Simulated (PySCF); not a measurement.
Family: molecular n-dopants and donors. All species are isolated molecules in the gas phase. Each species was relaxed from one start; no search for lower structures was made at this level. Strings in code marks are SMILES.

The adiabatic ionisation energy (no zero-point term) from two functionals at the same geometries (B3LYP-D3(BJ)/def2-SVP), both in PySCF: PBE-D3(BJ)/def2-SVP and CAM-B3LYP-D3(BJ)/def2-SVP. 

```
species                                              PBE-D3(BJ)/def2-SVP (eV)  CAM-B3LYP-D3(BJ)/def2-SVP (eV)
---------------------------------------------------  ------------------------  ------------------------------
TTF `C1=CSC(=C2SC=CS2)S1`                                                6.04                            6.28
dihydrodimethylphenazine `CN1c2ccccc2N(C)c2ccccc21`                      5.86                            6.02
dipyranylidene `C1=CC(=C2C=COC=C2)C=CO1`                                 5.94                            6.01
```

Over these rows, drawn at random from the members with no instability flagged (it was tested for open shells, ions and some series alone), PBE minus CAM-B3LYP-D3(BJ): mean -0.16 eV, from -0.25 eV to -0.07 eV.
